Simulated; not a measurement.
Polarisabilities and homonuclear dispersion coefficients (atomic units). Method: scalar-relativistic Kohn-Sham, LB94 model potential, spin-polarised, spherical densities, finite nucleus; open shells are filled with parallel spins first (spin-orbit coupling, left out, can overturn this in heavy ions); Fermi nuclear charge, rms radius of each element as measured or else 0.836 A^(1/3) + 0.57 fm; computed with a radial shooting solver on a logarithmic mesh with Libxc functionals. Response by self-consistent Sternheimer equations with the Hartree and adiabatic LDA kernel, the relativistic mass of each level held fixed and spin-orbit coupling left out. For heavy and open-shell atoms this level of theory can miss by tens of per cent. "Uncoupled" leaves out the induced potential. Quadrupole and octupole values are given only where no p, d or f shell is open.

| species | configuration | alpha1 (bohr^3) | alpha1, uncoupled | alpha2 (bohr^5) | alpha3 (bohr^7) | C6 | C8 | recommended alpha1 |
|---|---|---|---|---|---|---|---|---|
| Fr+ | [Rn] | 19.90 | 33.94 | 118.2 | 1447 | 203.5 | 6357 | - |
| Ca3+ | [Ne] 3s2 3p5 | 2.580 | 4.153 | - | - | 7.000 | - | - |
| S | [Ne] 3s2 3p4 | 19.94 | 30.26 | - | - | 136.4 | - | 19.4 +/- 0.1 |
| Sm+ | [Xe] 4f6 6s1 | 61.41 | 89.36 | - | - | 508.8 | - | - |
| P+ | [Ne] 3s2 3p2 | 14.34 | 22.96 | - | - | 73.51 | - | - |
| Sg3+ | [Rn] 5f14 6d3 | 9.953 | 15.67 | - | - | 67.21 | - | - |
| As+ | [Ar] 3d10 4s2 4p2 | 15.55 | 23.63 | - | - | 91.30 | - | - |

Recommended values: Schwerdtfeger and Nagle, table of static dipole polarisabilities (2023 update), measured or computed.

Cost: 7 timed runs behind this took 0.48 to 2.5 s of wall time each (median 0.91 s), on one thread (processor not recorded).
